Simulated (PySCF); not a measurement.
CH6AlCl2N (SMILES N.[CH3][Al]([Cl])[Cl]), singlet, geometry from GFN2-xTB (such geometries of metal compounds can be far from the true shape); DF-CAMB3LYP/pcseg-0 run with PySCF.

Input for PySCF:
```python
from pyscf import gto, scf, dft

mol = gto.Mole()
mol.atom = '''
    Al   -0.16254227    0.23456580   -0.01494979
    Cl    1.81860659    0.70776484    0.27175962
    Cl   -0.97833125   -1.16807375    1.24923415
    C    -1.36569850    1.63205412   -0.77577848
    H    -1.61630205    2.39323232   -0.03210194
    H    -2.32207928    1.23559651   -1.12319354
    H    -0.92144202    2.17497006   -1.61268859
    N     0.07424333   -1.01738563   -1.73999139
    H    -0.81775890   -1.39169711   -2.04964332
    H     0.68157602   -1.79816000   -1.50053233
    H     0.49886261   -0.50867090   -2.50977653
'''
mol.basis = 'pcseg-0'
mol.verbose = 4
mol.max_memory = 1800
mol.build()

mf = dft.RKS(mol)
mf.xc = 'camb3lyp'
mf = mf.density_fit(auxbasis='def2-universal-jkfit')
mf.kernel()
```

The log (banner, timings and long lists left out):

```
PySCF version 2.14.0

[INPUT] verbose = 4
[INPUT] num. atoms = 11
[INPUT] num. electrons = 66
[INPUT] charge = 0
[INPUT] spin (= nelec alpha-beta = 2S) = 0
[INPUT] symmetry False subgroup None
[INPUT] Mole.unit = angstrom
[INPUT] Symbol           X                Y                Z      unit          X                Y                Z       unit  Magmom
[INPUT]  1 Al    -0.162542270000   0.234565800000  -0.014949790000 AA   -0.307160373965   0.443265120190  -0.028251008720 Bohr   0.0
[INPUT]  2 Cl     1.818606590000   0.707764840000   0.271759620000 AA    3.436668383429   1.337481708197   0.513551253516 Bohr   0.0
[INPUT]  3 Cl    -0.978331250000  -1.168073750000   1.249234150000 AA   -1.848778121603  -2.207339480794   2.360710408954 Bohr   0.0
[INPUT]  4 C     -1.365698500000   1.632054120000  -0.775778480000 AA   -2.580796133729   3.084135307268  -1.466008860531 Bohr   0.0
[INPUT]  5 H     -1.616302050000   2.393232320000  -0.032101940000 AA   -3.054368209073   4.522553637257  -0.060663874667 Bohr   0.0
[INPUT]  6 H     -2.322079280000   1.235596510000  -1.123193540000 AA   -4.388093878727   2.334939004368  -2.122528175481 Bohr   0.0
[INPUT]  7 H     -0.921442020000   2.174970060000  -1.612688590000 AA   -1.741273057466   4.110097742529  -3.047539759311 Bohr   0.0
[INPUT]  8 N      0.074243330000  -1.017385630000  -1.739991390000 AA    0.140299560276  -1.922580203768  -3.288107186201 Bohr   0.0
[INPUT]  9 H     -0.817758900000  -1.391697110000  -2.049643320000 AA   -1.545340356926  -2.629926386249  -3.873264527844 Bohr   0.0
[INPUT] 10 H      0.681576020000  -1.798160000000  -1.500532330000 AA    1.287992010871  -3.398029928148  -2.835595144755 Bohr   0.0
[INPUT] 11 H      0.498862610000  -0.508670900000  -2.509776530000 AA    0.942713706686  -0.961248688536  -4.742790275561 Bohr   0.0

nuclear repulsion = 351.420560852822
number of shells = 16
number of NR pGTOs = 129
number of NR cGTOs = 69
basis = pcseg-0
ecp = {}

******** <class 'pyscf.df.df_jk.DFRKS'> ********
method = DFRKS
initial guess = minao
damping factor = 0
level_shift factor = 0
DIIS = <class 'pyscf.scf.diis.CDIIS'>
diis_start_cycle = 1
diis_space = 8
diis_damp = 0
SCF conv_tol = 1e-09
SCF conv_tol_grad = None
SCF max_cycles = 50
direct_scf = False
XC library pyscf.dft.libxc version 7.1.2
    S. Lehtola, C. Steigemann, M. J. T. Oliveira, and M. A. L. Marques,  SoftwareX 7, 1–5 (2018)
XC functionals = camb3lyp
    T. Yanai, D. P. Tew, and N. C. Handy,  Chem. Phys. Lett. 393, 51 (2004)
radial grids:
    Treutler-Ahlrichs [JCP 102, 346 (1995); DOI:10.1063/1.469408] (M4) radial grids

becke partition: Becke, JCP 88, 2547 (1988); DOI:10.1063/1.454033
pruning grids: <function nwchem_prune>
grids dens level: 3
symmetrized grids: False
atomic radii adjust function: <function treutler_atomic_radii_adjust>
small_rho_cutoff = 0
Set gradient conv threshold to 3.16228e-05
Initial guess from minao.
tot grids = 143808
******** <class 'pyscf.df.df.DF'> ********
auxbasis = def2-universal-jkfit
Create RSH-DF object <pyscf.df.df.DF object> for omega=0.33
******** <class 'pyscf.df.df.DF'> ********
auxbasis = auxmol.basis = def2-universal-jkfit
init E= -1257.89527893443
  HOMO = -0.340619531449132  LUMO = 0.00177930232855372  gap/eV = 9.31715
cycle= 1 E= -1257.79697812891  delta_E= 0.0983  |g|= 0.42  |ddm|= 3.01
  HOMO = -0.312436482833677  LUMO = 0.0242793052404173  gap/eV = 9.16250
cycle= 2 E= -1257.83022494501  delta_E= -0.0332  |g|=  0.3  |ddm|= 1.18
  HOMO = -0.345636447374522  LUMO = 0.033915339186537  gap/eV = 10.32813
cycle= 3 E= -1257.85178462226  delta_E= -0.0216  |g|= 0.025  |ddm|= 0.413
  HOMO = -0.341792925341941  LUMO = 0.0372951849847434  gap/eV = 10.31551
cycle= 4 E= -1257.85190404923  delta_E= -0.000119  |g|= 0.0158  |ddm|= 0.0432
  HOMO = -0.34329914726259  LUMO = 0.0379477607071377  gap/eV = 10.37426
cycle= 5 E= -1257.85196335689  delta_E= -5.93e-05  |g|= 0.00147  |ddm|= 0.0175
  HOMO = -0.343409338025305  LUMO = 0.0378026243492879  gap/eV = 10.37331
cycle= 6 E= -1257.85196395108  delta_E= -5.94e-07  |g|= 0.000762  |ddm|= 0.00287
  HOMO = -0.343346399972903  LUMO = 0.0378453055758956  gap/eV = 10.37275
cycle= 7 E= -1257.85196407757  delta_E= -1.26e-07  |g|= 0.000136  |ddm|= 0.000833
  HOMO = -0.343347030764277  LUMO = 0.037833464616114  gap/eV = 10.37245
cycle= 8 E= -1257.85196408211  delta_E= -4.54e-09  |g|= 1.56e-05  |ddm|= 0.000205
  HOMO = -0.343349339516382  LUMO = 0.037832869552535  gap/eV = 10.37250
cycle= 9 E= -1257.85196408221  delta_E= -1.02e-10  |g|= 1.65e-06  |ddm|= 4.32e-05
  HOMO = -0.34334911350053  LUMO = 0.0378331058144952  gap/eV = 10.37250
Extra cycle  E= -1257.85196408221  delta_E= 9.78e-12  |g|= 6.15e-07  |ddm|= 7.25e-06
converged SCF energy = -1257.85196408221
```
